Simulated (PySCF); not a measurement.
Someone meant to run R2SCAN/def2-SV(P) (PySCF) on HIn, singlet, geometry from GFN2-xTB (such geometries of metal compounds can be far from the true shape) (core potentials on In).

Input for PySCF:
```python
from pyscf import gto, scf, dft

mol = gto.M(
    atom='''
In   -0.00000000   -0.00000000   -0.03940380
H     0.00000000    0.00000000    1.93078643
''',
    basis='def2-sv(p)',
    ecp={'In': 'def2-sv(p)'},
    verbose=3,
)

mf = dft.RKS(mol)
mf0 = mf
mf = mf0.density_fit(auxbasis='def2-universal-jkfit')
mf0.xc = 'r2scan'
mf.kernel()
```

Output, abridged:

```
converged SCF energy = -190.37660934717
```

**Question.** Diagnose this run.

**Answer.** xc was set on the first object after density_fit() had made a second one. The run ends without an error, but with the wrong result: -190.37661 Eh against -190.77086 Eh for the correct input, run without density fitting (247.4 kcal/mol). Signs: functional in use LDA,VWN in place of r2scan. Mend: set xc ahead of density_fit(), or drop density fitting and set xc on the one object, as here:
```diff
 mf = dft.RKS(mol)
-mf0 = mf
-mf = mf0.density_fit(auxbasis='def2-universal-jkfit')
-mf0.xc = 'r2scan'
+mf.xc = 'r2scan'
 mf.kernel()
```
